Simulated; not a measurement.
The first iterations of a band of ClGeH₃ (5 atoms, charge 0, multiplicity 1).

Level of theory: RKS revPBE-D4/def2-SVP.

- movable images: 5
- climbing image: yes
- spring: 5.0 eV/Å²
- optimiser: quadratic models (default)
- start path: through a guess of the saddle point
- force threshold: 0.03 eV/Å
- iteration limit: 60
- end points: relaxed

Image 0:

```xyz
5
Properties=species:S:1:pos:R:3
Ge 0.268 0.019 0.189
H 0.241 -0.037 1.737
H 1.718 -0.037 -0.352
H -0.487 1.262 -0.344
Cl -0.779 -1.754 -0.551
```

Image 6:

```xyz
5
Properties=species:S:1:pos:R:3
Ge 0.125 0.093 -0.969
H 1.026 0.200 1.315
H 1.622 -0.091 0.909
H -0.758 1.016 0.036
Cl -1.054 -1.765 -0.612
```

| iteration | highest image above the first end (eV) | largest band force component (eV/Å) |
| --- | --- | --- |
| 1 | 3.867 | 4.446 |
| 2 | 2.738 | 2.144 |
| 3 | 2.316 | 1.666 |

Task: Does the band converge within its limit, and where does its top end?

Result: The run converged. It ended after 10 iterations with the highest image 2.214 eV above the first end. A vibrational analysis at the climbing image gives one clearly imaginary mode, 1066i cm⁻¹: a first-order saddle point. The orbitals stay closed-shell, which can raise the energy where a bond breaks towards radicals; this wasn't checked here.

Time of the run: 66 s on 1 thread of Arm Neoverse V1, with other jobs on the host, peak memory 0.11 GiB.
